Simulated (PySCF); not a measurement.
# Broadened absorption spectrum of C5H8BFO2

Compound: C5H8BFO2.
SMILES: `C=C(/C=C\F)CB(O)O`

Computed, not measured: TDDFT PBE0/def2-SVPD, vertical, gas phase, core orbitals frozen in the response (PySCF 2.14.0, density-fitted response routines). Isolated species at its PBE0-D3(BJ)/def2-SVP geometry (one conformer only).

Computed states:

| state | E (eV) | f |
| --- | --- | --- |
| S1 | 5.55 | 0.455 |
| S2 | 6.05 | 0.0022 |
| S3 | 6.51 | 0.019 |
| S4 | 6.67 | 0.0024 |
| S5 | 6.81 | 0.081 |
| S6 | 7.02 | 0.016 |
| S7 | 7.23 | 0.011 |
| S8 | 7.36 | 0.0016 |
| S9 | 7.41 | 0.0049 |
| S10 | 7.52 | 0.0068 |

Each state is given a Gaussian of 0.4 eV full width at half maximum, with ε(max) = 2.175×10⁸ f / Δν̃ (Δν̃ the width in cm⁻¹). The width is an assumption, not a result. The curve ends short of the highest state used, and states not computed would add to its high-energy end.

**Question.** Give the broadened spectrum and its maxima.

**Answer.** 
(E (eV), ε (L mol⁻¹ cm⁻¹)): (4.95, 58), (5.01, 191), (5.06, 468), (5.12, 1222), (5.18, 2815), (5.23, 5129), (5.29, 9397), (5.34, 14150), (5.40, 20625), (5.46, 26537), (5.51, 29763), (5.57, 30466), (5.62, 28243), (5.68, 23007), (5.74, 16555), (5.79, 11456), (5.85, 6599), (5.91, 3401), (5.96, 1828), (6.02, 843), (6.07, 478), (6.13, 327), (6.19, 351), (6.24, 467), (6.30, 715), (6.35, 1014), (6.41, 1484), (6.47, 2084), (6.52, 2695), (6.58, 3568), (6.64, 4548), (6.69, 5342), (6.75, 6079), (6.80, 6361), (6.86, 6204), (6.92, 5564)

Maxima: 223 nm (5.55 eV), ε about 31000, made up of S1 (100%); 182 nm (6.81 eV), ε about 6400, made up of S5 (86%) (ε in L mol⁻¹ cm⁻¹; maxima over ε = 5, shares over 10%).

**Question.** On this curve, what absorbance would a 10⁻⁵ mol/L sample give at 193 nm over a 1 cm path?

**Answer.** 193 nm is 6.424 eV, where ε is about 1600 L mol⁻¹ cm⁻¹, so A = ε c l ≈ 0.016 (Beer–Lambert, with the gas-phase spectrum and the assumed width).

**Question.** What would ε be at 5.55 eV, the highest of these maxima, with half the width (0.2 eV)?

**Answer.** About 61300 L mol⁻¹ cm⁻¹ against 30700, a factor of about 2.00; a lone state at its own centre would give exactly 2.

The vertical ionisation energy (ΔSCF) is 8.63 eV, 1.12 eV above S10.

Run time: the TDDFT PBE0/def2-SVPD run behind this (17 atoms in its input) took 1.9 min (wall time) on one thread of Arm Neoverse V1, with a peak memory of 1.1 GiB. The host was shared with other jobs.
